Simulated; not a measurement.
Correlation energies of C₂H₆O₂Si₂, SMILES `O=CC1([SiH3])O[SiH2]1` by basis set

Cartesian coordinates in Å:
```
O 0.602 0.944 -2.206
C 0.007 1.192 -1.188
C -0.020 0.294 -0.021
Si 1.457 -0.854 0.220
O -0.557 0.941 1.207
Si -1.661 -0.158 0.654
H -0.566 2.136 -1.055
H 2.708 -0.065 0.334
H 1.545 -1.806 -0.911
H 1.218 -1.600 1.483
H -2.902 0.388 0.071
H -1.831 -1.412 1.413
```

Total charge 0; spin multiplicity 1. The geometry is a stationary point of PBE0-D4/def2-TZVP. It is one conformer, not always the lowest. Frozen core, restricted reference. CBS rows extrapolate triple and quadruple zeta; past MP2 they add the triple-zeta difference.

```
     basis     HF (Eh)  MP2 corr.
def2-TZVPP  -806.89947   -1.02473
def2-QZVPP  -806.92814   -1.10052
```

Q: Estimate the CCSD correlation energy and the (T) correction in each basis where they were run (hartree).

A: 
| basis | CCSD corr. | (T) |
| --- | --- | --- |
| def2-TZVPP | -1.06468 | -0.04706 |
| CBS(def2) | -1.19660 | as TZ |

Wall times of runs on this molecule (12 atoms): PBE0-D4/def2-TZVPP single point, 5.5 s; MP2/def2-QZVPP single point, 54 s; PBE0-D4/def2-TZVP relaxation, 76 s. They ran on 4 threads of Arm Neoverse V1. The hosts were shared with other jobs. The program was a development build.
